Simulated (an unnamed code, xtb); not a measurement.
GFN2-xTB against PBE0-D3(BJ) for Sb2F2, multiplicity 1. Each level is taken at its own relaxed geometries (xtb for GFN2-xTB; the unnamed code for the rest; where no basis is named, def2-TZVP with def2 ECPs; DFT functionals carry a dispersion term only where D3 is named).

The structure compared is the lowest at PBE0-D3(BJ) among those that both levels reach and that pass the checks made (modes over 15 cm⁻¹, clear bonding, no singlet with degenerate open orbitals and, where defined, T1 under 0.022 for singlets or 0.03 for open shells and <S²> within 0.1 of the pure value). Its geometry at PBE0-D3(BJ):

```xyz
4

Sb    -0.2151     0.0000    -1.3039
Sb     0.2150     0.0000     1.3033
F     -1.6701     0.0000     1.7328
F      1.6703     0.0000    -1.7322
```
Charge 0, spin multiplicity 1.

| quantity | GFN2-xTB | PBE0-D3(BJ) | GFN2-xTB − PBE0-D3(BJ) |
|---|---|---|---|
| [F]/[Sb]=[Sb]\[F] (C2v) above a trans-bent chain F–Sb–Sb–F (C2h) [another conformation, F–Sb–Sb–F torsions 0° against 180°] (kcal/mol) | 7.7 | 3.3 | +4.5 |
| mean F–Sb bond (Å) | 2.057 | 1.933 | +0.124 |
| mean Sb–Sb bond (Å) | 2.696 | 2.643 | +0.053 |
| highest mode (cm⁻¹) | 393 | 593 | -200 |
| harmonic zero-point energy (kcal/mol) | 1.81 | 2.53 | -0.72 |

From some starts the two end differently, for example:
- twisted: GFN2-xTB gives network as at the start; a trans-bent chain F–Sb–Sb–F (C2h minimum); PBE0-D3(BJ) gives network as at the start; a cis-bent chain F–Sb–Sb–F (C2v minimum, +3.3 kcal/mol above the structure compared). PBE0-D3(BJ) reaches the first structure from another start.
- two intended bridges, folded: GFN2-xTB gives planar, 4 bonds (2 F with 2 neighbours, 2 Sb with 2 neighbours) (D2h minimum); PBE0-D3(BJ) gives a cis-bent chain F–Sb–Sb–F (C2v minimum, after following an imaginary mode, +3.3 kcal/mol above the structure compared).

Energy differences are electronic, without zero-point terms. The ab initio and DFT runs are restricted. Only some starts were tried; other isomers or loose complexes may lie lower. These singlets are restricted; the higher structures may have open shells. Modes are matched by rank, not by symmetry. 

PBE0-D3(BJ) is itself an approximate functional, so these are differences between two approximations. Differences are taken before rounding.
Spin–orbit coupling is left out, which matters for heavy atoms.
PBE0-D3(BJ): The multiplicity was held at 1; other spin states were not compared, and one may lie lower.
Bonds are judged by distance (1.2 times the sum of covalent radii, 1.32 for bridging hydrogen, 1.5 where pieces are held stiffly; atoms across a flat four-ring of two O, N, S or halogen bridges, and doubly bridged s-block atoms, are not joined).
